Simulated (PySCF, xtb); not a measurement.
Al(Cl)2(Me)(OH2) (CH5AlCl2O), SMILES O.[Cl][Al]([CH3])[Cl] (of its parts, which are bonded in the computed structure), neutral, multiplicity 1.

Harmonic wavenumbers (cm⁻¹) from GFN2-xTB in xtb 6.7.1 at its own minimum, in rising order: 59, 93, 95, 118, 123, 143, 173, 218, 294, 313, 400, 530, 597, 636, 639, 1342, 1406, 1473, 1483, 2959, 2967, 2979, 3538, 3539.

**Question.** What does PBE-D3(BJ)/def2-SVP (PySCF) give at its own minimum? (An estimate is asked for; the answer gives what the named calculation found.)

**Answer.** 82, 117, 118, 146, 165, 189, 301, 397, 409, 487, 577, 636, 654, 697, 727, 1172, 1375, 1379, 1556, 2972, 3069, 3074, 3552, 3635. Paired by order, the mean absolute difference is 81 cm⁻¹ and the zero-point energies are 37.3 and 39.3 kcal/mol.
